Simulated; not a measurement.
Cf96+, configuration [He].

Method: scalar-relativistic Kohn-Sham, PBE, spin-polarised, spherical densities, finite nucleus; Fermi nuclear charge, rms radius 5.84 fm (estimated from 0.836 A^(1/3) + 0.57 fm); computed with a radial shooting solver on a logarithmic mesh with Libxc functionals.

Energy parts (Ry):
| part | energy |
|---|---|
| total | -22402.7082 |
| kinetic | 31685.3064 |
| electron-nucleus | -54242.5934 |
| Hartree | 312.9093 |
| exchange-correlation | -158.3304 |

Orbitals (lengths in bohr, moments of r in powers of bohr; r(90%) holds 90 % of the orbital's charge):
| orbital | occ. | eigenvalue (Ry) | r(90%) |
|---|---|---|---|
| 1s | 2 | -11065.98 | 0.0230 |

The highest occupied level is 1s at -150560 eV. The electron density at the nucleus is 9.535e+06 e/bohr^3 (large components only). The density falls to 0.001 e/bohr^3 at r = 0.10 bohr.

Time and hardware: the run behind this took 0.05 s (wall time) on one thread (processor not recorded).
